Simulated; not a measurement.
Program: an electronic-structure code. Geometries: PBE0-D4/def2-TZVP. ΔE: electronic, gas phase. CCSD(T)/CBS is the MP2 limit (def2-TZVPP, def2-QZVPP) plus CCSD(T) − MP2 in def2-TZVPP, frozen cores. Functionals use def2-TZVPP. B3LYP here is the variant with VWN-RPA as its local correlation; programs differ in this. For Se outer-core shells are correlated without core-valence functions, which leaves a few kJ/mol of doubt a bond. Scalar relativity is left out up to krypton. Each species was taken in one conformer, which may not be the lowest.

Consider the isomerisation: `C[SiH2][Se][Se]C` → `C[Se][SiH2][Se]C`.

Is it downhill or uphill in electronic energy at CCSD(T)/CBS, and by how much? (Best estimate.)

The calculation gave: Uphill: ΔE = +1.1 kcal/mol.

What do these levels give: PBE-D4, PBE0-D4, B3LYP-D4, ωB97X-V, B2PLYP, r2SCAN, PBE0, HF/def2-TZVPP, CCSD/def2-TZVPP, MP2/def2-QZVPP, HF/CBS(def2), MP2/CBS(def2)? (An estimate is asked.)

The program gave: PBE-D4 2.3, PBE0-D4 1.8, B3LYP-D4 2.8, ωB97X-V 1.4, B2PLYP 1.7, r2SCAN 1.9, PBE0 1.6, HF/def2-TZVPP 1.1, CCSD/def2-TZVPP 0.7, MP2/def2-QZVPP 0.6, HF/CBS(def2) 1.4, MP2/CBS(def2) 0.6 kcal/mol.

Largest T1 diagnostic among the species: 0.010.

Wall times of runs on species here (13 atoms): PBE-D4/def2-TZVPP single point (2 runs), 1.8 to 3.1 s each on one NVIDIA H100 GPU, with 2 to 3 threads; PBE0-D4/def2-TZVP vibrational analysis, 2 min on one NVIDIA H100 GPU, with 3 threads. The processor was AMD EPYC 7R13 (where recorded). Some hosts and some GPUs were shared with other jobs. The program was a development build.
